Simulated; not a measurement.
Complexes of Cu with 9 d electrons: gap (eV) at several levels, gas phase, relaxed structures. HOMO and LUMO are taken over both spins. Names give formal oxidation states. A dash marks a value that wasn't run or was left out as unsound. The structures are stationary points that may keep the symmetry of their start. Remarks come from the PBE and PBE0 runs and from stability tests at other levels; not every state was tested. HOMO above LUMO (over both spins in singlets and doublets, within one spin in higher multiplets; at PBE or PBE0), or a gap under 0.15 eV within one spin, warns that the state may not be the lowest or that an electron is smeared out.

```csv
species,state,geometry,PBE-D4/def2-SVP,r2SCAN-D4/def2-TZVP,PBE0-D4/def2-SVP,PBE0-D4/def2-TZVP,remarks
CuBr2(NCMe)2 (C4H6Br2CuN2),doublet,PBE-D4/def2-SVP,0.62,0.92,2.61,2.70,–
Cu(ox)(H2O)2 (C2H4CuO6),doublet,PBE-D4/def2-SVP,0.31,0.45,2.01,2.23,–
CuF2,doublet,PBE-D4/def2-TZVP,0.02,0.84,3.55,4.02,"near-degenerate levels, gap within one spin near zero"
Cu(en)F2 (C2H8CuF2N2),doublet,r2SCAN-D4/def2-SVP,1.18,2.03,5.08,5.27,–
[Cu(NH3)3F]+ (CuN3FH9⁺),doublet,PBE-D4/def2-SVP,1.15,1.94,4.88,5.01,–
Cu(tn)(CN)2 (C5H10CuN4),doublet,PBE-D4/def2-SVP,0.75,1.32,3.84,3.95,–
CuCl2,doublet,r2SCAN-D4/def2-TZVP,–,0.34,2.53,2.67,"near-degenerate levels, HOMO above LUMO, gap within one spin near zero"
[Cu(H2O)4]2+ (CuO4H8²⁺),doublet,r2SCAN-D4/def2-SVP,1.46,2.46,5.62,5.98,–
cis-Cu(H2O)2Cl2 (CuCl2O2H4),doublet,PBE-D4/def2-SVP,0.88,1.47,3.71,3.88,–
CuMe2 (C2H6Cu),doublet,r2SCAN-D4/def2-TZVP,–,0.13,2.01,2.19,"HOMO above LUMO, gap within one spin near zero"
```

(1) Estimate the column for PBE-D4/def2-TZVP.

(1) CuBr2(NCMe)2 (C4H6Br2CuN2) 0.65; Cu(ox)(H2O)2 (C2H4CuO6) 0.37; CuF2 0.03; Cu(en)F2 (C2H8CuF2N2) 1.22; [Cu(NH3)3F]+ (CuN3FH9⁺) 1.17; Cu(tn)(CN)2 (C5H10CuN4) 0.77; CuCl2 0.00; [Cu(H2O)4]2+ (CuO4H8²⁺) 1.55; cis-Cu(H2O)2Cl2 (CuCl2O2H4) 0.90.

Timing: 85 timed runs behind this (inputs of 3 to 20 atoms) took 1.2 s to 1.9 min of wall time each (median 6.5 s), on 2 to 4 threads of various AMD EPYC, Arm Neoverse and Intel Xeon processors, plus one NVIDIA H100 GPU for 8 of the runs. Among them: PBE-D4/def2-SVP single point (10 runs, 3 to 20 atoms), 1.4 to 5.5 s each on 2 to 4 threads, plus one NVIDIA H100 GPU for one of the runs; PBE-D4/def2-TZVP relaxation (3 atoms), 40 s on 4 threads. This isn't a like-for-like benchmark. The hosts and some GPUs were shared, and the program was a development build.
